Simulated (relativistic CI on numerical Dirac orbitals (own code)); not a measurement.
Calculated at this level of theory: Dirac-Coulomb-Breit CI, separate exchange-only KLI orbitals for each configuration, model QED, unscaled Slater integrals (own radial code, finite nucleus).

The strongest absorption lines from the ground level of an ion, among the configurations computed and to levels below about 514 eV (vacuum wavelength in nm, gf): 2.9622 (1.5), 2.9885 (1.7), 3.6297 (0.25).

Q: Which ion is it?
A. Bk55+
B. No62+
C. Bk57+
D. Bh67+

A: C. Bk57+ has 40 electrons and the ground level 4s2.4p6.4d4 3P_0; the strongest line goes to 4s2.4p6.4d3.4f 3D°_1. The pattern of lines fixes the number of electrons, and along that sequence the line energies rise steadily with the charge (about as its square where n changes within one kind of shell, about linearly where n is kept but much faster in heavy ions where fine structure, which grows about as Z⁴, sets the gap, and irregularly where shells cross), which fixes Z. Configurations outside the model, such as inner-shell arrays, can give stronger lines. At this charge energies of transitions that change n are usually good to better than 1 %, and those within a shell (Δn = 0) to a few per cent.

LS names give the leading component of a level, which can be under half, so a name can repeat, a term be missing and a line seem to break the LS rules.

Cost: the run behind this needed 1.6 s (wall time) on one thread of Arm Neoverse V1. The host was shared with other jobs, which can slow a run.
